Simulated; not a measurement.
The francium ion Fr32+, configuration [Kr] 4d10 4f9.

All-electron calculation, scalar-relativistic Kohn-Sham, PBE, spin-polarised, spherical densities, finite nucleus; open shells are filled with parallel spins first (spin-orbit coupling, left out, can overturn this in heavy ions); Fermi nuclear charge, rms radius 5.6951 fm. Program: a radial shooting solver on a logarithmic mesh with Libxc functionals.

Energy parts (hartree):
total: -23733.6260
kinetic: 27369.3097
electron-nucleus: -57409.6122
Hartree: 6692.3902
exchange-correlation: -385.7137

Orbitals (lengths in bohr, moments of r in powers of bohr; r(max) is where P^2 peaks):
| orbital | occ. | eigenvalue (hartree) | <r^4> | <r> | r(max) |
|---|---|---|---|---|---|
| 1s up | 1 | -3762.843 | 2.624e-07 | 0.01480 | 0.008955 |
| 1s down | 1 | -3762.844 | 2.624e-07 | 0.01480 | 0.008955 |
| 2s up | 1 | -720.6682 | 0.00003688 | 0.06221 | 0.05253 |
| 2s down | 1 | -720.6597 | 0.00003687 | 0.06221 | 0.05253 |
| 2p up | 3 | -615.6105 | 0.00003190 | 0.05717 | 0.04426 |
| 2p down | 3 | -615.6034 | 0.00003189 | 0.05717 | 0.04425 |
| 3s up | 1 | -207.0333 | 0.001297 | 0.1602 | 0.1482 |
| 3s down | 1 | -206.8015 | 0.001293 | 0.1601 | 0.1481 |
| 3p up | 3 | -177.3697 | 0.001484 | 0.1631 | 0.1495 |
| 3p down | 3 | -177.1287 | 0.001479 | 0.1629 | 0.1494 |
| 3d up | 5 | -149.4429 | 0.001135 | 0.1479 | 0.1219 |
| 3d down | 5 | -149.2580 | 0.001129 | 0.1477 | 0.1218 |
| 4s up | 1 | -77.39496 | 0.02431 | 0.3413 | 0.3272 |
| 4s down | 1 | -77.05430 | 0.02441 | 0.3416 | 0.3274 |
| 4p up | 3 | -67.32032 | 0.03140 | 0.3615 | 0.3453 |
| 4p down | 3 | -67.00068 | 0.03157 | 0.3620 | 0.3454 |
| 4d up | 5 | -56.57611 | 0.03647 | 0.3692 | 0.3457 |
| 4d down | 5 | -56.25959 | 0.03676 | 0.3699 | 0.3459 |
| 4f up | 7 | -45.28615 | 0.03450 | 0.3546 | 0.2962 |
| 4f down | 2 | -44.92590 | 0.03507 | 0.3557 | 0.2969 |

The highest occupied level is 4f down at -1222.5 eV. The density falls to 0.001 e/bohr^3 at r = 1.13 bohr. Summed over all electrons, <r^2> = 4.551 bohr^2, which gives a Langevin (diamagnetic) susceptibility term of -3.6 x 10^-6 cm^3/mol.

Time and hardware: the run behind this took 0.22 s of wall time on one thread (processor not recorded).
